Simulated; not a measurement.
Reactions of H6InNOSSi (`[NH2][In]([SH])[O][SiH3]`).

Program: an electronic-structure code. Geometries: PBE0-D4/def2-TZVP. ΔE: electronic, gas phase. CCSD(T)/CBS is the MP2 limit (def2-TZVPP, def2-QZVPP) plus CCSD(T) − MP2 in def2-TZVPP, frozen cores. This one scheme is used for every species. DFT in def2-TZVPP. Elements past krypton have def2 core potentials. For In, Sb outer-core shells are correlated without core-valence functions, which leaves a few kJ/mol of doubt a bond. One conformer a species, not always the lowest.

```tsv
reaction	ωB97M-V (kcal/mol)
`[NH2][In]([SH])[O][SiH3]` + `COCS` → `COCS[SiH3]` + `[NH2][In]([OH])[SH]`	11.7
`[NH2][In]([SH])[O][SiH3]` + `[OH][AlH][CH2]F` → `[NH2][In]([OH])[SH]` + `F[CH2][AlH][O][SiH3]`	-0.1
`[NH2][In]([SH])[O][SiH3]` + `CBCl` → `[SiH3]BCl` + `C[O][In]([NH2])[SH]`	58.5
`[NH2][In]([SH])[O][SiH3]` + `[NH2][SbH2]` → `[SiH3][NH][SbH2]` + `[NH2][In]([OH])[SH]`	11.8
`[NH2][In]([SH])[O][SiH3]` + `C[O][Al]([OH])[OH]` → `C[O][Al]([OH])[O][SiH3]` + `[NH2][In]([OH])[SH]`	-0.4
`[NH2][In]([SH])[O][SiH3]` + `B[SiH2]CS` → `B[SiH2]CS[SiH3]` + `[NH2][In]([OH])[SH]`	12.5
`[NH2][In]([SH])[O][SiH3]` + `COB(F)S` → `FB(S)O[SiH3]` + `C[O][In]([NH2])[SH]`	6.6
`[NH2][In]([SH])[O][SiH3]` + `CCSS` → `CCSS[SiH3]` + `[NH2][In]([OH])[SH]`	11.6
`[NH2][In]([SH])[O][SiH3]` + `[BH2][AlH][OH]` → `[BH2][AlH][O][SiH3]` + `[NH2][In]([OH])[SH]`	-0.2
`[NH2][In]([SH])[O][SiH3]` + `[SiH3]OBS` → `[SiH3][O][In]([SH])[O][SiH3]` + `NBS`	-6.8
```

**Question.** Give the CCSD(T)/CBS values in the same order. (Best estimate.)

**Answer.** The calculation gave: 12.1, 0.3, 58.2, 11.9, 0.0, 12.7, 6.6, 11.7, 0.2, -6.7 kcal/mol.

Largest T1 diagnostic: 0.015, for `[NH2][In]([OH])[SH]`.

Wall times of runs on species here (6 to 14 atoms): PBE0-D4/def2-TZVPP single point (24 runs), 1.1 to 15 s each on 2 to 4 threads, plus one NVIDIA H100 GPU for 2 of the runs; PBE0-D4/def2-TZVP vibrational analysis (18 runs), 32 s to 9.5 min each on 2 to 4 threads, plus one NVIDIA H100 GPU for one of the runs. They ran on various AMD EPYC, Arm Neoverse and Intel Xeon processors (where recorded). Some hosts and some GPUs were shared with other jobs. The program was a development build.
